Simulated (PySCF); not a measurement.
# Ionisation energy of Am⁷⁰⁺ by level of theory

Am⁷⁰⁺ [Ar] 3d7 [3d3/2^4 3d5/2^3, M_J = 9/2] → Am⁷¹⁺ [Ar] 3d6 [3d3/2^4 3d5/2^2, M_J = 4], as a difference of total energies. Calculation: PySCF 2.14, in an even-tempered Gaussian basis (15 s from 25 bohr⁻², ratio 2.8; 13 p from 33 bohr⁻², ratio 2.8; 8 d from 33 bohr⁻², ratio 2.8; 3 f from 110 bohr⁻², ratio 3); the two-component X2C-1e Hamiltonian. Correlated levels: [Ne] frozen; the 72 highest virtual spinors dropped. "Screened" scales the spin-orbit matrix elements by Boettger's factors to mimic the two-electron term; Breit and QED terms are absent.

```json
{"method": "GHF (spin-free)", "ionisation energy (eV)": "8670.2"}
{"method": "GMP2 (spin-free)", "ionisation energy (eV)": "8671.2"}
{"method": "GHF (screened spin-orbit)", "ionisation energy (eV)": "8590.9"}
{"method": "GMP2 (screened spin-orbit)", "ionisation energy (eV)": "8591.0"}
```

Breit and QED terms and the two-electron picture change are absent.

The spin-free rows relax to the high-spin LS determinant and lack the spin-orbit shift.

The labels give the starting determinants; with spin-orbit coupling the two ends relaxed to ⟨J²⟩ = 24.75, ⟨L²⟩ = 16.73, ⟨S²⟩ = 2.51 and ⟨J²⟩ = 20.00, ⟨L²⟩ = 13.98, ⟨S²⟩ = 2.75.

For comparison: 8590 ± 60 eV (theoretical estimate listed by NIST; NIST Atomic Spectra Database, ionization energies).
